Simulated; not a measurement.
Spin states of [RuO]+, started linear. Each multiplicity (2, 4, 6, 8) was relaxed separately from this start (or a copy with other small noise):

```xyz
2

Ru     0.0331     0.0021    -0.9816
O     -0.0331    -0.0021     0.9816
```

Charge 1. Energies are electronic, without zero-point terms. Only these multiplicities were tried. The multiplicity alone is fixed; the spatial state is the one that the search reached.

Results with PBE/def2-TZVP with def2 ECPs (unrestricted):

| state | ΔE (kcal/mol) | <S²> | point group | bonding | Hessian |
|---|---|---|---|---|---|
| doublet | 0.5 | 1.21 | C∞v | same bonds | minimum |
| quartet | 0.0 | 3.76 | C∞v | same bonds | minimum |
| sextet | 6.8 | 8.75 | C∞v | same bonds | minimum |
| octet | 100.9 | 15.76 | C∞v | same bonds | minimum |

- doublet: Bonds (Å): Ru1–O2 1.623.
- quartet: Bonds (Å): Ru1–O2 1.679.
- sextet: Distances (Å): Ru1–O2 1.739.
- octet: Distances (Å): Ru1–O2 2.117.

Spin–orbit coupling is left out, which matters for heavy atoms.
doublet: <S²> is 1.21 against 0.75 for a pure state, so the energy is that of a mixture of spin states.
